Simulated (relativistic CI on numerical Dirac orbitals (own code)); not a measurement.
**Electric-dipole transitions in Es⁹⁷⁺**

Computed by Dirac-Coulomb-Breit CI, KLI orbitals optimised for each configuration, model QED, unscaled Slater integrals (own radial code, finite nucleus).

Configuration list: 1s², 1s2s, 1s2p, 1s3s, 1s3p, 1s3d, 1s4s, 1s4p, 1s4d, 1s4f, 1s5s, 1s5p, 1s5d, 1s5f, 1s5g, 1s6s, 1s6p, 1s6d, 2s². Levels of other configurations are missing.

| λ vac (Å) | Lower | Upper | A (s⁻¹) | E lower (10³ cm⁻¹) | E upper (10³ cm⁻¹) |
| --- | --- | --- | --- | --- | --- |
| 0.4974 | 1s2p ³P°1 [3] | 1s3d ³D2 [13] | 6.12e+15 | 921259 | 1122320 |
| 0.6498 | 1s2p ³P°2 [6] | 1s3d ³D3 [16] | 5.83e+15 | 972091 | 1125989 |
| 0.6519 | 1s2p ¹P°1 [7] | 1s3d ¹D2 [17] | 5.24e+15 | 972649 | 1126039 |
| 1.8047 | 1s3p ³P°2 [12] | 1s4d ³D3 [27] | 6.36e+14 | 1122264 | 1177675 |
| 1.8065 | 1s3d ³D2 [13] | 1s4f ³F°3 [26] | 1.26e+15 | 1122320 | 1177674 |
| 1.8088 | 1s3d ³D1 [14] | 1s4f ³F°2 [28] | 1.14e+15 | 1122403 | 1177689 |
| 1.8098 | 1s3p ¹P°1 [15] | 1s4d ¹D2 [29] | 5.73e+14 | 1122443 | 1177697 |
| 1.9076 | 1s3d ³D3 [16] | 1s4f ³F°4 [30] | 1.26e+15 | 1125989 | 1178409 |
| 1.9091 | 1s3d ¹D2 [17] | 1s4f ¹F°3 [31] | 1.20e+15 | 1126039 | 1178420 |
| 1.9234 | 1s2s ³S1 [2] | 1s2p ³P°2 [6] | 2.07e+14 | 920101 | 972091 |
| 3.8825 | 1s4p ³P°2 [22] | 1s5d ³D3 [41] | 1.29e+14 | 1176085 | 1201842 |
| 3.8863 | 1s4d ³D2 [23] | 1s5f ³F°3 [40] | 2.26e+14 | 1176110 | 1201842 |
| 3.8905 | 1s4d ³D1 [24] | 1s5f ³F°2 [42] | 2.04e+14 | 1176146 | 1201849 |
| 4.0740 | 1s4f ³F°3 [26] | 1s5g ³G4 [44] | 3.89e+14 | 1177674 | 1202220 |
| 4.0740 | 1s4d ³D3 [27] | 1s5f ³F°4 [45] | 2.38e+14 | 1177675 | 1202220 |
| 4.0757 | 1s4f ³F°2 [28] | 1s5g ³G3 [46] | 3.70e+14 | 1177689 | 1202224 |
| 4.0768 | 1s4d ¹D2 [29] | 1s5f ¹F°3 [47] | 2.27e+14 | 1177697 | 1202226 |
| 4.1610 | 1s4f ³F°4 [30] | 1s5g ³G5 [48] | 3.91e+14 | 1178409 | 1202442 |
| 4.1622 | 1s4f ¹F°3 [31] | 1s5g ¹G4 [49] | 3.80e+14 | 1178420 | 1202445 |
| 6.4747 | 1s3s ³S1 [8] | 1s3p ³P°2 [12] | 3.38e+13 | 1106820 | 1122264 |

Terms are leading LS components. Brackets give the number of a level in order of energy, since labels repeat. The list gives strong lines, with weight on those to low levels, without lines whose two gauges differ by over a factor of 2.5, among the lowest 59 of 60 levels, so that lines to higher ones, which can be the strongest, are missing. Levels whose partners in the same complex of configurations lie outside the list can be far off, and so can their lines. Rates are taken at the computed energies, electric ones in the length gauge.

At this charge energies of transitions that change n are usually good to better than 1 %, and those within a shell (Δn = 0) to a few per cent.

LS names give the leading component of a level, which can be under half, so a name can repeat, a term be missing and a line seem to break the LS rules.

Time and hardware: a run of the calculation behind this took 2.2 s of wall time on one thread (processor not recorded).
